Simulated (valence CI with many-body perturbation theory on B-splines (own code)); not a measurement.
Results of a calculation; reference values are marked as such.
**Sg¹⁰¹⁺ in three bases**

Level of theory: relativistic CI+MBPT: three valence electrons over a frozen Dirac-Fock core [He], a basis of 9 s, 9 p, 8 d, 6 f, 3 g, 1 h functions for each j, with the one-electron correlation potential Σ1, the two-electron term Σ2, the three-electron term Σ3, Breit, model QED; selected CI, second order for the rest, scaled by the run's own slope (own B-spline code, finite nucleus).

No measured spectrum was set against this ion. As an estimate, large intervals hold to a few tenths of a per cent, small ones and those within an open d or f shell to about a per cent.

The reference run has the lowest level (2s^2 2p1/2) J=1/2 and an ionisation energy of 45677.6 eV. Its largest variational space holds 8439 state functions.

Levels are named by their leading jj configuration (3d3/2^4 stands for four electrons in 3d with j = 3/2), which in mixed levels can hold well under half, so a name can repeat and another be missing. Letters in brackets count levels of one name in rising energy.

Changed runs:
A. basis 6 s, 6 p, 5 d, 3 f, 1 g
B. basis 5 s, 5 p, 4 d, 2 f

Excitation energies of the reference run in eV, and shifts in cm⁻¹:

```
                     Level  Reference       A       B
        (2s 2p1/2^2) J=1/2        508    -323   -1082
        (2s^2 2p3/2) J=3/2       8442    +569    +406
(2s 2p1/2 2p3/2) J=3/2 [a]       8787    +263    -667
    (2s 2p1/2 2p3/2) J=5/2       8826   +1173    +707
(2s 2p1/2 2p3/2) J=3/2 [b]       8963    +883    +566
    (2s 2p1/2 2p3/2) J=1/2       8967    +838    +282
     (2p1/2^2 2p3/2) J=3/2       9475    -125   -1215
        (2s 2p3/2^2) J=5/2      17256   +1054    +194
        (2s 2p3/2^2) J=1/2      17443    +782     +91
        (2s 2p3/2^2) J=3/2      17445   +1085    +566
     (2p1/2 2p3/2^2) J=3/2      17825    +638    -549
     (2p1/2 2p3/2^2) J=5/2      17839   +1057    +296
    Ionisation energy (eV)    45677.6  +0.088  +0.013
```

Run times: 3 timed runs behind this took 4.2 to 10 s of wall time each, on one thread of Arm Neoverse V1. The hosts were shared with other jobs, which can slow a run.
